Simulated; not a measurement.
Results at the PBE0-D4/def2-TZVP geometry: HOMO energy (ωB97M-V/def2-TZVPP) -9.75 eV; size of the dipole moment (PBE/def2-TZVPP) 2.57 D; LUMO energy (PBE/def2-TZVPP) -2.65 eV.

Each molecule was computed in one conformer, which needn't be the lowest.

Question: Which molecule gave them?
A. `[F][GaH][O][GeH3]`
B. `[F][InH][CH2]BS`
C. `C=[N][AlH][NH2]`
D. `C1=[CH][AlH][CH2]O1`

Answer: B. The others give `C1=[CH][AlH][CH2]O1`: -8.92, 0.40, -1.87; `[F][GaH][O][GeH3]`: -10.98, 1.17, -1.74; `C=[N][AlH][NH2]`: -8.65, 1.26, -1.94.

Wall times of runs on species here: PBE0-D4/def2-TZVP vibrational analysis (4 runs), 39 s to 3.7 min each. They ran on 2 to 4 threads of various AMD EPYC and Arm Neoverse processors. Shared hosts; development build.
